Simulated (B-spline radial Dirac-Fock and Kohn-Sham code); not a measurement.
These are calculated numbers from an atomic code on a B-spline grid; the model is Dirac-Fock (average of configuration) total-energy differences with a finite nucleus, the Breit interaction including its frequency dependence, and self-energy and vacuum-polarisation corrections. Electron correlation is not included.

Question: Identify the element and charge state from the binding energies below (tabulated ground configuration; the least bound level is included).

```
level  binding energy (eV)
   1s               5630.8
   2s                792.1
2p1/2                684.2
   3s                206.3
   3p                175.0
```

Answer: V⁷⁺: Z = 23 with 16 electrons, [Ne] 3s2 3p4. The hydrogen-like estimate √(E/Ry) = 20.3 for the K level lies 2.7 below Z; the outermost level, at 175.0 eV, points to the charge.

Question: An atom or ion in its tabulated ground configuration has these computed binding energies (the last is its least bound level). Which is it?

| level | binding energy (eV) |
| --- | --- |
| 1s | 94376.7 |
| 2s | 20140.0 |
| 2p3/2 | 17169.7 |
| 3s | 7424.1 |
| 3p1/2 | 7143.3 |
| 3p3/2 | 6576.7 |
| 3d | 6101.5 |

Answer: Bi⁵⁸⁺: Z = 83 with 25 electrons, [Ar] 3d7. The hydrogen-like estimate √(E/Ry) = 83.3 for the K level lies 0.3 above Z (screening lowers it, relativity raises it); the outermost level, at 6101.5 eV, points to the charge.

Question: An atom or ion in its tabulated ground configuration has these computed binding energies (the last is its least bound level). Which is it?

```tsv
level	binding energy (eV)
K	120226.2
L1	26262.7
L2	25478.9
L3	21664.9
M1	9699.0
M2	9361.2
M4,5	7814.9
```

Answer: U⁶⁶⁺: Z = 92 with 26 electrons, [Ar] 3d8. The hydrogen-like estimate √(E/Ry) = 94.0 for the K level lies 2.0 above Z (screening lowers it, relativity raises it); the outermost level, at 7814.9 eV, points to the charge.

Question: Identify the element and charge state from the binding energies below (tabulated ground configuration; the least bound level is included).

```
level  binding energy (eV)
   L1               8520.4
   L3               7382.0
   M1               2024.6
   M3               1686.7
   O1                161.1
 O2,3                135.0
 N6,7                132.9
```

Answer: Gd⁸⁺: Z = 64 with 56 electrons, [Kr] 4d10 4f6 5s2 5p2.
